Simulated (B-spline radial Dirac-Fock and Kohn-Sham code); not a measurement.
**Subshell cross sections of Ra, photon energy 60 eV**

System: neutral radium, [Rn] 7s2.

Calculated with an atomic code on a B-spline grid, using independent-particle photoionisation in a Dirac-Hartree-Slater potential with a Latter tail, all multipoles, thresholds from Dirac-Fock ΔSCF. The asymmetry parameter β is from the dipole term alone. Kinetic energies are from the vacuum level.

The last column is dσ/dΩ = σ/(4π) · [1 + β P₂(cos θ)] at θ = 0° from the polarisation vector of linearly polarised light.

```tsv
subshell	electrons	binding (eV)	kinetic (eV)	σ (kb)	β	dσ/dΩ (kb/sr)
6s	2	42.33	17.67	114	-0.87	1.19
6p1/2	2	24.78	35.22	?	?	?
6p3/2	4	18.80	41.20	624	1.24	111
7s	2	4.35	55.65	14.8	0.09	1.28
```

Question: What are σ and β for 6p1/2?

Answer: σ = 791 kb, the largest of all subshells and 51 % of the total, and β = 1.78, which gives dσ/dΩ = 175 kb/sr.

At such low photon energies correlation between channels can change these cross sections by tens of per cent.
